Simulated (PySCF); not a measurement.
Ligands exchanged one at a time, In N(CH3)2-SH. Gas-phase values, no solvent. One relaxed conformer stands for each flexible species; it need not be the lowest. Strings in code marks are SMILES.

Quantity: redistribution energy (mixed species minus the weighted end members), in kcal/mol.

Case: 1 of 3 N(CH3)2 replaced by SH: `C[N](C)[In]([SH])[N](C)C`. The other species in the difference include `C[N](C)[In]([N](C)C)[N](C)C` (neutral, multiplicity 1). Geometry of `C[N](C)[In]([SH])[N](C)C` (neutral, multiplicity 1, Å):

```xyz
21

C      3.1020    -0.0549    -0.4901
N      1.8281     0.2506     0.0999
C      1.8962     1.2076     1.1679
In     0.1427    -0.7109    -0.4713
S      0.4060    -2.6122    -1.9251
N     -1.7253    -0.1701     0.0983
C     -2.0537     1.0961     0.6900
C     -2.8591    -1.0259    -0.1082
H      3.8177    -0.4768     0.2469
H      3.5849     0.8466    -0.9222
H      3.0004    -0.7891    -1.3047
H      0.9065     1.3882     1.6140
H      2.5636     0.8707     1.9895
H      2.2870     2.1894     0.8259
H     -0.8867    -2.5743    -2.3175
H     -2.7868     1.6641     0.0786
H     -2.5027     0.9855     1.7000
H     -1.1644     1.7356     0.7968
H     -3.3808    -1.2648     0.8427
H     -3.6170    -0.5694    -0.7800
H     -2.5584    -1.9859    -0.5570
```

Task: Predict the redistribution energy (mixed species minus the weighted end members) from PBE-D3(BJ)/def2-TZVP // PBE0-D3(BJ)/def2-SVP (PySCF).

Result: -1.42 kcal/mol.
